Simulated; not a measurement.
Results of a calculation; reference values are marked as such.
Problem. Excited configurations of the lawrencium ion Lr2+: one electron is placed in a higher orbital outside [Rn] 5f14. The ground configuration is [Rn] 5f14 7s1. Level of theory: Dirac Kohn-Sham, PBEsol, spin-unpolarised, spherical densities, finite nucleus; open shells fill j = l - 1/2 first; Fermi nuclear charge, rms radius 5.95 fm (estimated from 0.836 A^(1/3) + 0.57 fm) (a radial shooting solver on a logarithmic mesh with Libxc functionals). Excitation = E - E(ground); binding = E(ion) - E, where the ion is the core of charge +3; n* = 3/sqrt(2 binding) in atomic units, and the quantum defect is n - n*.

outer orbital  excitation (eV)  binding (eV)     n*  quantum defect  eigenvalue (eV)  <r> (bohr)
6f5/2                   13.926         7.791  3.964           2.036           -6.204       5.831
7p1/2                    5.021        16.697  2.708           4.292          -13.826       3.530
7d3/2                   12.272         9.445  3.601           3.399           -7.862       5.739
7f5/2                   16.526         5.192  4.856           2.144           -4.291       10.01

Estimate the row for 6d3/2.

Solution. excitation (eV) 2.142; binding (eV) 19.576; n* 2.501; quantum defect 3.499; eigenvalue (eV) -14.975; <r> (bohr) 2.389. The Delta-SCF ionisation energy is 21.718 eV (NIST Atomic Spectra Database: 21.80 eV, theoretical). Self-interaction in the functional shifts the binding energies and quantum defects, so they are the method's values and not measured ones. Spin polarisation and multiplet splitting are left out, so open shells lie too high by an amount that depends on their filling.

Beside tabulated values, note that spin-unpolarised runs miss the spin-polarisation part of the exchange energy of open shells.

Cost: 7 timed runs behind this took 0.15 to 0.17 s of wall time each (median 0.16 s), on one thread (processor not recorded).
